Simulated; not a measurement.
Values are calculated unless marked as measured or tabulated.
Species: Np33+. Configuration: [Kr] 4d10 4f14. Level of theory: scalar-relativistic Kohn-Sham, BLYP, spin-polarised, spherical densities, finite nucleus; Fermi nuclear charge, rms radius 5.7436 fm (a radial shooting solver on a logarithmic mesh with Libxc functionals).

Radial electron density D(r) = 4 pi r^2 rho(r):

r (bohr),D(r) (e/bohr)
0.001952,52.09
0.002218,59.78
0.002541,68.67
0.002888,77.60
0.003283,86.92
0.003731,96.36
0.00424,105.6
0.004819,114.3
0.005477,122.0
0.006225,128.2
0.007132,132.7
0.008106,134.5
0.009213,134.0
0.01047,131.3
0.0119,127.1
0.01353,122.5
0.01537,118.8
0.01747,117.7
0.02002,121.0
0.02275,129.0
0.02586,141.4
0.02939,156.2
0.0334,170.2
0.03796,179.9
0.04315,182.0
0.04904,175.7
0.05618,162.6
0.06386,150.0
0.07258,143.4
0.08249,146.6
0.09375,157.9
0.1066,170.2
0.1211,174.0
0.1376,163.7
0.1577,140.7
0.1792,118.5
0.2037,106.9
0.2315,109.0
0.2631,117.8
0.2991,121.4
0.3399,111.6
0.3863,88.86
0.4426,58.82
0.503,33.68
0.5717,16.21
0.6498,6.478
0.7385,2.118
0.8394,0.5560
0.954,0.1149
1.084,0.01816
1.242,0.001778
1.412,0.0001321

D(r) has 4 maxima, at r = 0.00837, 0.0418, 0.118, 0.292 bohr, and minima at 0.0171, 0.0743, 0.212 bohr, inside which lie 1.84, 10.87, 30.63 electrons.

The run behind this took 0.24 s of wall time on one thread (processor not recorded).
